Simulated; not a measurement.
The americium ion Am90+, configuration [He] 2s2 2p1.

All-electron calculation, scalar-relativistic Kohn-Sham, PBE, spin-polarised, spherical densities, finite nucleus; open shells are filled with parallel spins first (spin-orbit coupling, left out, can overturn this in heavy ions); Fermi nuclear charge, rms radius 5.9048 fm. Program: a radial shooting solver on a logarithmic mesh with Libxc functionals.

Energy parts (eV):
| part | energy |
|---|---|
| total | -384414.28 |
| kinetic | 512896.15 |
| electron-nucleus | -904471.21 |
| Hartree | 10234.28 |
| exchange-correlation | -3073.50 |

Orbitals (lengths in bohr, moments of r in powers of bohr; r(90%) holds 90 % of the orbital's charge):
orbital  occ.  eigenvalue (eV)      <r^2>  r(90%)
1s up       1        -137739.6  0.0002375  0.0241
1s down     1        -137711.8  0.0002373  0.0241
2s up       1        -34576.88   0.003334  0.0825
2s down     1        -34520.27   0.003338  0.0826
2p up       1        -30470.87   0.002950  0.0801
2p down     0        -30409.15   0.002955  0.0801
3s up       0        -14550.99    0.01816   0.184
3s down     0        -14533.03    0.01818   0.184
3p up       0        -13344.95    0.01851   0.188
3p down     0        -13326.64    0.01854   0.188

The highest occupied level is 2p up at -30471 eV. For comparison, the ionisation energy in NIST's Atomic Spectra Database is 34300 eV (theoretical). In exact Kohn-Sham theory the highest level is minus the ionisation energy; the functional's error, spin-orbit coupling or QED terms that a run lacks, the filling of open shells and the uncertainty of a tabulated value can all part the two. The electron density at the nucleus is 8.494e+06 e/bohr^3 (large components only). The density falls to 0.001 e/bohr^3 at r = 0.23 bohr. Summed over all electrons, <r^2> = 0.01010 bohr^2, which gives a Langevin (diamagnetic) susceptibility term of -0.008 x 10^-6 cm^3/mol. The spin density at the nucleus is -515 e/bohr^3 (1s -1440, 2s 925).

Timing: the calculation behind this took 0.09 s on one thread (processor not recorded).
